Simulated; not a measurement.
Problem. Es3+, 96 electrons, occupied as [Rn] 5f10. All-electron calculation, Dirac Kohn-Sham, Slater X-alpha with alpha = 0.884, spin-unpolarised, spherical densities, point nucleus; open shells fill j = l - 1/2 first. Program: a radial shooting solver on a logarithmic mesh with Libxc functionals. Some entries of the table are withheld. Estimate them.

orbital,occ.,eigenvalue (eV),r(max) (bohr),<r> (bohr)
1s1/2,2,-139301.9,0.007030,0.01216
2s1/2,2,-26851.31,0.04310,0.05013
2p1/2,2,-25964.28,0.03005,0.04014
2p3/2,4,-20375.31,0.03995,0.05139
3s1/2,2,-6972.651,0.1222,0.1310
3p1/2,2,-6567.617,0.1126,0.1225
3p3/2,4,-5252.440,0.1320,0.1426
3d3/2,4,-4629.792,0.1008,0.1223
3d5/2,6,-4374.849,0.1059,0.1281
4s1/2,2,-1879.892,0.2708,0.2826
4p1/2,2,-1692.849,0.2661,0.2797
4p3/2,4,-1336.037,0.3029,0.3181
4d3/2,4,(1),0.2893,0.3116
4d5/2,6,(2),0.2995,0.3226
4f5/2,6,-595.1871,0.2499,0.3053
4f7/2,8,-577.4421,0.2543,0.3106
5s1/2,2,-456.5631,0.5510,0.5746
5p1/2,2,-379.6224,0.5624,0.5922
5p3/2,4,-287.2907,0.6361,0.6729
5d3/2,4,-175.4243,0.6733,0.7352
5d5/2,6,-161.6470,0.6963,0.7627
6s1/2,2,-90.4498,1.150,1.250
6p1/2,2,(3),1.240,1.378
6p3/2,4,(4),1.441,1.612
5f5/2,6,-38.8995,(5),1.046
5f7/2,4,-36.8660,(6),1.075

Solution. 
(1) 4d3/2 eigenvalue (eV): -1044.381
(2) 4d5/2 eigenvalue (eV): -980.5279
(3) 6p1/2 eigenvalue (eV): -66.9992
(4) 6p3/2 eigenvalue (eV): -51.5182
(5) 5f5/2 r(max) (bohr): 0.8224
(6) 5f7/2 r(max) (bohr): 0.8388

Run time: the run behind this took 0.16 s (wall time) on one thread (processor not recorded).
